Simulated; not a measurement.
**Which isomer of C2H4CuFSi gives these data?**

These gas-phase data were calculated for one isomer of C2H4CuFSi at BLYP-D3(BJ)/def2-SVP (harmonic, unscaled wavenumbers; equilibrium rotational constants with average atomic masses):

- rotational constants: 4.478, 1.425, 1.199 GHz
- all wavenumbers above 1500 cm⁻¹: 3125, 3041, 3028, 2105, 1594

Candidates:

(1) `F[Si]1([Cu])CC1`, a singlet
(2) `C=C[Si@H](F)[Cu]`, a singlet

Task: Assign the data to one candidate and say why.

Result: Candidate (2). The band at 2105 cm⁻¹ lies where the Si–H stretch is expected; (1) has no mode between 2000 and 2380 cm⁻¹.

The same quantities for all candidates:

```
     rotational constants (GHz)   wavenumbers above 1500 cm⁻¹  E above the lowest, BLYP-D3(BJ)/def2-SVP (kcal/mol)
(1)          4.518, 1.59, 1.308        3107, 3093, 3020, 3018                                                 10.2
(2)         4.478, 1.425, 1.199  3125, 3041, 3028, 2105, 1594                                                  0.0
```

Harmonic stretches to hydrogen usually lie a few per cent above observed fundamentals. Each candidate is one conformer. Programs: an electronic-structure code.

Run times: 4 timed runs behind this (inputs of 9 atoms) took 11 to 55 s of wall time each, on 2 threads of Intel Xeon 6975P-C (Granite Rapids). Launch command: `dft run input.yaml --threads 2 --pin off --max-ram 4350MiB --events-out events.jsonl --progress --plain --runs-dir runs`. The hosts were shared, and the program was a development build.
